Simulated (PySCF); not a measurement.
How methods differ on the ionisation energy of Sg⁶²⁺

Sg⁶²⁺ [Kr] 4d8 (3F) → Sg⁶³⁺ [Kr] 4d7 (4F), as a difference of total energies. All numbers are calculated (PySCF 2.14, scalar relativity by spin-free X2C-1e, in an uncontracted even-tempered set (18 s from 10 bohr⁻², ratio 2.5; 14 p from 13 bohr⁻², ratio 2.5; 8 d from 13 bohr⁻², ratio 2.5; 4 f from 60 bohr⁻², ratio 2.7; 3 g from 90 bohr⁻², ratio 2.7)). Correlated levels: outer shells: [Ar] 3d10 frozen; virtual orbitals above 40 to 60 times the deepest correlated orbital energy dropped. The calculations carry no spin-orbit coupling.

```json
{"method": "UHF", "ionisation energy (eV)": "4313.8"}
{"method": "LDA", "ionisation energy (eV)": "4315.7"}
{"method": "PBE", "ionisation energy (eV)": "4315.8"}
{"method": "PBE0", "ionisation energy (eV)": "4315.9"}
{"method": "MP2 (outer shells)", "ionisation energy (eV)": "4314.2"}
```

Problem. Estimate what r2SCAN gives.

Solution. 4316.4 eV, closest to PBE0 among the rows shown.

Problem. Estimate what SCS-MP2 (outer shells) gives.

Solution. 4314.2 eV, closest to MP2 (outer shells) among the rows shown.

Spin-orbit coupling is strong in these open shells (close to jj coupling). The scalar numbers leave it out and a first-order estimate fails, so it can dominate the gap to the real levels.

Breit and QED terms and the two-electron picture change are absent.

For comparison: 4267 ± 15 eV (theoretical estimate listed by NIST; NIST Atomic Spectra Database, ionization energies).
